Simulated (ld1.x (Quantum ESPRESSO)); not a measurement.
# Building the ultrasoft potential for cobalt (Co) (revPBE, scalar-relativistic).

ld1.x (Quantum ESPRESSO) 7.5 was run on this input:

```
&input
   title='Co', zed=27., rel=1, dft='REVPBE', iswitch=3,
   config='[Ar] 3d7 4s0.5 4p0',
   nld=3, rlderiv=2.40, eminld=-4.0, emaxld=5.0, deld=0.02
 /
 &inputp
   pseudotype=3, tm=.true., lloc=-1, rcloc=1.45,
   nlcc=.false.,
   which_augfun='PSQ', rmatch_augfun_nc=.true.,
   file_pseudopw='Co.UPF', file_wfcaegen='ae.wfc', file_wfcncgen='nc.wfc', file_beta='beta', file_chi='chi', file_wfcusgen='us.wfc'
 /
6
4S  1  0   0.50   0.00  1.45  1.90  0.0
4S  1  0   0.00   2.40  1.45  1.90  0.0
4P  2  1   0.00   0.00  1.80  2.20  0.0
4P  2  1   0.00   0.65  1.80  2.20  0.0
3D  3  2   7.00   0.00  1.50  1.85  0.0
3D  3  2   0.00  -1.25  1.50  1.85  0.0
 &test
   configts(1)='3d7 4s0.5 4p0'
 /
```

Command:

```bash
ld1.x < Co.in > Co.out
```

Output (shortened: banner, matrices, multipoles, cross overlaps and the repeated all-electron block are left out):

```
Program LD1 v.7.5
     --------------------------- All-electron run ----------------------------

     Co
     scalar relativistic calculation

     atomic number is 27.00
     dft =REVPBE   lsd =0 sic =0 latt =0  beta=0.20 tr2=1.0E-14
     Exchange-correlation= REVPBE
                           (   1   4   4   4   0   0   0)
     mesh =1193 r(mesh) =  99.89935 a.u. xmin = -7.00 dx = 0.01250
     1 Ry =  13.60569312 eV, c = 137.03599908

     n l     nl                  e(Ry)          e(Ha)          e(eV)
     1 0     1S 1( 2.00)      -559.1478      -279.5739     -7607.5929
     2 0     2S 1( 2.00)       -67.0766       -33.5383      -912.6230
     2 1     2P 1( 6.00)       -57.5786       -28.7893      -783.3969
     3 0     3S 1( 2.00)        -8.5394        -4.2697      -116.1847
     3 1     3P 1( 6.00)        -5.8345        -2.9173       -79.3829
     3 2     3D 1( 7.00)        -1.5986        -0.7993       -21.7500
     4 0     4S 1( 0.50)        -1.2184        -0.6092       -16.5768
     4 1     4P 1( 0.00)        -0.7990        -0.3995       -10.8710

     final scf error:  2.2E-15 reached in  29 iterations

     Etot =   -2785.388256 Ry,   -1392.694128 Ha,  -37897.137841 eV

     Ekin =    2821.408040 Ry,    1410.704020 Ha,   38387.211970 eV
     Encl =   -6646.967884 Ry,   -3323.483942 Ha,  -90436.605230 eV
     Eh   =    1158.523614 Ry,     579.261807 Ha,   15762.516770 eV
     Exc  =    -118.352026 Ry,     -59.176013 Ha,   -1610.261352 eV

     normalization and overlap integrals

     s(1S/1S) =  1.000000  <r> =   0.0562  <r2> =    0.0042  r(max) =   0.0366
     s(2S/2S) =  1.000000  <r> =   0.2554  <r2> =    0.0770  r(max) =   0.2131
     s(2P/2P) =  1.000000  <r> =   0.2249  <r2> =    0.0621  r(max) =   0.1723
     s(3S/3S) =  1.000000  <r> =   0.7742  <r2> =    0.6921  r(max) =   0.6731
     s(3P/3P) =  1.000000  <r> =   0.8165  <r2> =    0.7867  r(max) =   0.6816
     s(3D/3D) =  1.000000  <r> =   1.0333  <r2> =    1.4036  r(max) =   0.6731
     s(4S/4S) =  1.000000  <r> =   2.5331  <r2> =    7.3325  r(max) =   2.1526
     s(4P/4P) =  1.000000  <r> =   3.1569  <r2> =   11.4438  r(max) =   2.6292

     ------------------------ End of All-electron run ------------------------

     --------------------- Generating US pseudopotential ---------------------

      Generating local potential from pseudized AE potential:
      Matching radius rcloc =   1.4500

      Local pseudo, rcloc= 1.461 Estimated cut-off energy=    11.13 Ry
      Wfc-us  4S rcutus= 1.924  Estimated cut-off energy=    11.51 Ry
      Wfc-us  4S rcutus= 1.924  Estimated cut-off energy=    17.81 Ry
      Wfc-us  4P rcutus= 2.180  Estimated cut-off energy=    15.16 Ry
      Wfc-us  4P rcutus= 2.180  Estimated cut-off energy=    17.42 Ry
      Wfc-us  3D rcutus= 1.830  Estimated cut-off energy=    35.26 Ry
      Wfc-us  3D rcutus= 1.830  Estimated cut-off energy=    42.90 Ry

     Q pseudized with Bessel functions
     Expected ecutrho=     183.2312 due to l1=  2   l2=  2

     ------------------- End of pseudopotential generation -------------------

     Computing logarithmic derivative in   2.39392
     Computing logarithmic derivative in   2.39392
     Computing the partial wave expansion
     R is outside the sphere for l=    0 j= 0.00
     R is outside the sphere for l=    0 j= 0.00
     R is outside the sphere for l=    1 j= 0.00
     R is outside the sphere for l=    1 j= 0.00
     R is outside the sphere for l=    2 j= 0.00
     R is outside the sphere for l=    2 j= 0.00

     ---------------------- Testing the pseudopotential ----------------------

     Co
     scalar relativistic calculation

     atomic number is 27.00   valence charge is  9.00
     dft =REVPBE   lsd =0 sic =0 latt =0  beta=0.20 tr2=1.0E-14
     mesh =1193 r(mesh) =  99.89935 xmin = -7.00 dx = 0.01250

     n l     nl             e AE (Ry)        e PS (Ry)    De AE-PS (Ry)
     3 2     3D   1( 7.00)       -1.59860       -1.59860        0.00000
     1 0     4S   1( 0.50)       -1.21837       -1.21837        0.00000
     2 1     4P   1( 0.00)       -0.79901       -0.79901        0.00000

     eps = 3.0E-17  iter =  4

     Etot =   -2785.388256 Ry,   -1392.694128 Ha,  -37897.137841 eV
     Etotps =   -56.286093 Ry,     -28.143046 Ha,    -765.811305 eV

     Ekin =      15.835660 Ry,       7.917830 Ha,     215.455130 eV
     Encl =    -142.464848 Ry,     -71.232424 Ha,   -1938.333005 eV
     Ehrt =      47.303363 Ry,      23.651681 Ha,     643.595039 eV
     Ecxc =      -9.619249 Ry,      -4.809624 Ha,    -130.876549 eV
     Epseu=      32.658981 Ry,      16.329491 Ha,     444.348079 eV

     ---------------------- End of pseudopotential test ----------------------
```

Generation and configuration tests took about 2.5 s on one core of a shared server CPU.
